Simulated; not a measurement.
Species: Ge3+. Configuration: [Ar] 3d9.5 4s1.5 (fractional occupations, a model configuration). Calculated with a radial shooting solver on a logarithmic mesh with Libxc functionals: scalar-relativistic Kohn-Sham, BP86, spin-polarised, spherical densities, point nucleus; open shells are filled with parallel spins first.

Local quantities along the radius. ELF = 1/(1 + alpha^2) is the electron localisation function; alpha = (tau - tau_W)/tau_unif compares the Pauli kinetic energy density with that of the uniform gas (summed over spins); 4 pi r^2 rho is in e/bohr. tau is taken from the large components.

r (bohr)    ELF    alpha  4 pi r^2 rho
0.002048  1.000  0.01832         1.227
0.002645  1.000  0.01874         1.943
0.003444  1.000  0.01965         3.085
0.004485  1.000  0.02118         4.822
0.005793  0.999  0.02352         7.296
0.007543  0.999  0.02727         10.90
0.009744  0.999  0.03304         15.58
0.01269   0.998  0.04289         21.58
0.01652   0.996  0.06035         28.27
0.02134   0.992  0.09256         34.35
0.02779   0.974   0.1621         38.54
0.03618   0.905   0.3231         39.08
0.04674   0.682   0.6821         36.17
0.06086   0.368    1.311         32.42
0.07925   0.301    1.525         32.52
0.1024    0.502   0.9960         38.22
0.1333    0.745   0.5847         44.99
0.1722    0.794   0.5093         43.97
0.2242    0.582   0.8478         33.38
0.292     0.241    1.772         23.70
0.3771    0.363    1.326         24.12
0.4911    0.700   0.6542         28.43
0.6395    0.772   0.5434         25.23
0.826     0.655   0.7255         15.68
1.076     0.356    1.345         7.137
1.401     0.183    2.112         3.028
1.809     0.277    1.617         1.468
2.356     0.564   0.8801        0.5941
3.043     0.722   0.6206        0.1473
3.963     0.677   0.6901       0.01606
5.16      0.377    1.285     0.0006512

On this mesh the ELF has minima near r = 0.069, 0.29, 1.4 bohr, which separate the shells, and maxima near 0.17 (0.79), 0.64 (0.77), 3.5 (0.72).

The run behind this needed 0.19 s of wall time on one thread of Intel Xeon Platinum 8488C. The host was shared, so the time is rough.
